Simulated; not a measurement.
Effect of the nuclear size on neutral protactinium, [Rn] 5f2 6d1 7s2. All-electron calculation, Dirac Kohn-Sham, relativistic LDA (MacDonald-Vosko exchange, VWN5 correlation), spin-unpolarised, spherical densities, finite nucleus; open shells fill j = l - 1/2 first; Fermi nuclear charge, rms radius 5.6995 fm. Program: a radial shooting solver on a logarithmic mesh with Libxc functionals. The rms radius is varied about that value; shifts are against it.

\begin{tabular}{lrrrrrrrrr}
rms radius (fm) & total energy shift (eV) & density at nucleus (e/bohr^3) & 1s1/2 shift (meV) & 2s1/2 shift (meV) & 6s1/2 shift (meV) & 6p1/2 shift (meV) & 7s1/2 shift (meV) & 5f5/2 shift (meV) & 7p1/2 (empty) shift (meV) \\ \hline
4.5995 & -114 & 6.328e+06 & -43800 & -7300 & -20.7 & 1.35 & -1.53 & 3.71 & 0.699 \\
5.2777 & -44.8 & 5.866e+06 & -17300 & -2880 & -8.17 & 0.530 & -0.604 & 1.46 & 0.276 \\
5.6995 & 0 & 5.623e+06 & 0.000 & 0.000 & 0.000 & 0.000 & 0.000 & 0.000 & 0.000 \\
5.9161 & 23.6 & 5.508e+06 & 9120 & 1520 & 4.30 & -0.278 & 0.318 & -0.771 & -0.145 \\
6.3321 & 70.1 & 5.306e+06 & 27100 & 4500 & 12.8 & -0.825 & 0.944 & -2.29 & -0.431 \\
\end{tabular}

Slopes of the eigenvalues against <r^2> in GHz/fm^2, as finite differences over the two radii next to the reference (eigenvalue slopes, not the field-shift constants of lines): 1s1/2 894000, 2s1/2 149000, 6s1/2 422, 6p1/2 -27.3, 7s1/2 31.2, 5f5/2 -75.6, 7p1/2 (empty) -14.3.

Time and hardware: 5 timed runs behind this took 0.21 s of wall time each, on one thread (processor not recorded).
